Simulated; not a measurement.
A set of 12 reactions (atomization), with CCSD(T)/CBS values in kJ/mol:

| reaction | ΔE |
| --- | --- |
| `OC[CH2][GaH2]` → 2 C• + Ga• + 7 H• + O• | 3769.1 |
| `F[B@H-]1[Cl+][B@H-](F)[Cl+]1` → 2 B• + 2 Cl• + 2 F• + 2 H• | 2979.7 |
| `C=CS[SiH3]` → 2 C• + 6 H• + S• + Si• | 3541.6 |
| `O=C(/C=C/O)C(F)(F)F` → 4 C• + 3 F• + 3 H• + 2 O• | 5299.2 |
| `F[SiH](F)S[SiH2]Cl` → Cl• + 2 F• + 3 H• + S• + 2 Si• | 3234.6 |
| `F[CH2][AlH][F]` → Al• + C• + 2 F• + 3 H• | 2470.2 |
| `O=C1OC1[SiH3]` → 2 C• + 4 H• + 2 O• + Si• | 3485.0 |
| `BC(F)CN=C` → B• + 3 C• + F• + 7 H• + N• | 5006.8 |
| `C=C(S)[SiH2][SiH3]` → 2 C• + 8 H• + S• + 2 Si• | 4374.7 |
| `[NH2][Sn]([F])([F])[SeH]` → 2 F• + 3 H• + N• + Se• + Sn• | 2532.6 |
| `CC(C)(F)F` → 3 C• + 2 F• + 6 H• | 4349.0 |
| `[BH2][AlH][AlH][CH3]` → 2 Al• + B• + C• + 7 H• | 3275.5 |

Program: an electronic-structure code. Geometries: PBE0-D4/def2-TZVP. ΔE: electronic, gas phase. CCSD(T)/CBS is the MP2 limit (def2-TZVPP, def2-QZVPP) plus CCSD(T) − MP2 in def2-TZVPP, frozen cores. This one scheme is used for every species, atoms too. DFT in def2-TZVPP. B3LYP here is the variant with VWN-RPA as its local correlation; programs differ in this. Open shells (•) are unrestricted, without spin–orbit coupling. Spin–orbit coupling would lower the free atoms: a little for Al, B, C, Cl, F, O, S, Si; clearly for Ga, Se; strongly for Sn. def2 core potentials past Kr. For Ga, Se, Sn outer-core shells are correlated without core-valence functions, so the limit isn't a true one: a few kJ/mol of doubt a bond, and 10 to 20 or more in all where bonds break to atoms. Scalar relativity is left out up to krypton. One conformer a species, not always the lowest. Close contacts that the SMILES don't draw, and that count in the energies: Ga···O 2.21 Å in `OC[CH2][GaH2]`.

Give the mean, mean absolute and largest difference (level minus CCSD(T)/CBS, kJ/mol) for: PBE-D4, B3LYP-D4, ωB97X-V, B2PLYP, PBE, PBE0, B3LYP, HF/def2-TZVPP, MP2/def2-TZVPP, CCSD/def2-TZVPP, CCSD(T)/def2-TZVPP, HF/def2-QZVPP, MP2/def2-QZVPP, SCS-MP2/def2-QZVPP. (An estimate is asked.)

Computed: 
```json
{"level": "PBE-D4", "mean": "82.9", "mean absolute": "83.7", "largest": "293.6"}
{"level": "B3LYP-D4", "mean": "-11.3", "mean absolute": "19.1", "largest": "-56.6"}
{"level": "ωB97X-V", "mean": "13.3", "mean absolute": "17.0", "largest": "33.8"}
{"level": "B2PLYP", "mean": "-45.6", "mean absolute": "45.6", "largest": "-81.3"}
{"level": "PBE", "mean": "61.7", "mean absolute": "69.0", "largest": "268.1"}
{"level": "PBE0", "mean": "-15.8", "mean absolute": "35.7", "largest": "-88.9"}
{"level": "B3LYP", "mean": "-45.5", "mean absolute": "46.0", "largest": "-105.5"}
{"level": "HF/def2-TZVPP", "mean": "-1026.8", "mean absolute": "1026.8", "largest": "-1712.4"}
{"level": "MP2/def2-TZVPP", "mean": "-21.5", "mean absolute": "46.0", "largest": "-98.3"}
{"level": "CCSD/def2-TZVPP", "mean": "-162.1", "mean absolute": "162.1", "largest": "-279.3"}
{"level": "CCSD(T)/def2-TZVPP", "mean": "-100.4", "mean absolute": "100.4", "largest": "-151.6"}
{"level": "HF/def2-QZVPP", "mean": "-1020.8", "mean absolute": "1020.8", "largest": "-1706.0"}
{"level": "MP2/def2-QZVPP", "mean": "38.2", "mean absolute": "50.7", "largest": "169.3"}
{"level": "SCS-MP2/def2-QZVPP", "mean": "11.7", "mean absolute": "16.4", "largest": "49.0"}
```

The largest T1 diagnostic in the set is 0.018, for Al• (customary mark 0.045).

CCSD(T)/CBS is a level of theory with its own doubt, and the functionals carry their triple-zeta basis error, so these figures describe this set and don't rank the functionals.

Wall-clock times of runs on species here (7 to 13 atoms): PBE-D4/def2-TZVPP single point (12 runs), 0.95 to 6 s each on 2 to 4 threads, plus one NVIDIA H100 GPU for one of the runs; PBE0-D4/def2-TZVPP single point (12 runs), 1.2 to 9 s each on 2 to 4 threads, plus one NVIDIA H100 GPU for one of the runs; wB97X-V/def2-TZVPP single point (12 runs), 3 to 13 s each on 2 to 4 threads, plus one NVIDIA H100 GPU for one of the runs; MP2/def2-QZVPP single point (12 runs), 7.5 to 46 s each on 2 to 4 threads, plus one NVIDIA H100 GPU for one of the runs; CCSD(T)/def2-TZVPP single point (12 runs), 15 s to 8.4 min each on 2 to 4 threads, plus one NVIDIA H100 GPU for one of the runs; PBE0-D4/def2-TZVP vibrational analysis (10 runs), 58 s to 3.6 min each on 2 to 4 threads, plus one NVIDIA H100 GPU for one of the runs. They ran on various AMD EPYC, Arm Neoverse and Intel Xeon processors (where recorded). Some hosts and some GPUs were shared, and the program was a development build.
